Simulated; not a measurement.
Reaction (formal exchange of groups at the Al–Ge bond): `[GeH3][Al]1[CH2][SiH2]1` + `C[SiH3]` → `C[SiH2][Al]1[CH2][SiH2]1` + GeH₄

Program: an electronic-structure code. Geometries: PBE0-D4/def2-TZVP. ΔE: electronic, gas phase. CCSD(T)/CBS is the MP2 limit (def2-TZVPP, def2-QZVPP) plus CCSD(T) − MP2 in def2-TZVPP, frozen cores. This one scheme is used for every species. Functionals use def2-TZVPP. B3LYP here is the variant with VWN-RPA as its local correlation; programs differ in this. For Ge outer-core shells are correlated without core-valence functions, which leaves a few kJ/mol of doubt a bond. Scalar relativity is left out up to krypton. One conformer a species, not always the lowest.

```json
{"level": "PBE0-D4", "ΔE (kJ/mol)": "22.2"}
{"level": "ωB97X-V", "ΔE (kJ/mol)": "23.7"}
{"level": "ωB97M-V", "ΔE (kJ/mol)": "28.1"}
{"level": "B3LYP", "ΔE (kJ/mol)": "28.0"}
{"level": "HF/def2-TZVPP", "ΔE (kJ/mol)": "29.5"}
{"level": "MP2/def2-TZVPP", "ΔE (kJ/mol)": "29.1"}
{"level": "CCSD(T)/def2-TZVPP", "ΔE (kJ/mol)": "26.0"}
{"level": "SCS-MP2/def2-QZVPP", "ΔE (kJ/mol)": "29.4"}
```

Q: What does CCSD(T)/CBS give? (Estimate.)

A: the program gave: +27.9 kJ/mol. The listed levels differ from it by -5.7, -4.2, 0.2, 0.1, 1.6, 1.2, -1.9, 1.5 kJ/mol.

Largest T1 diagnostic among the species: 0.013.

CCSD(T)/CBS has its own doubt, a few kJ/mol and more with outer-core shells, so smaller differences from it don't rank the levels.

Wall-clock times of runs on species here (5 to 14 atoms): B97M-V/def2-TZVPP single point (2 runs), 2.3 to 2.5 s each; wB97M-V/def2-TZVPP single point (4 runs), 2.7 to 22 s each; PBE0-D4/def2-TZVP vibrational analysis (2 runs), 17 to 18 s each; CCSD(T)/def2-TZVPP single point (4 runs), 2.8 s to 15 min each. They ran on 2 to 4 threads of Arm Neoverse V1 or Arm Neoverse V2 (where recorded). Some hosts were shared, and the program was a development build.
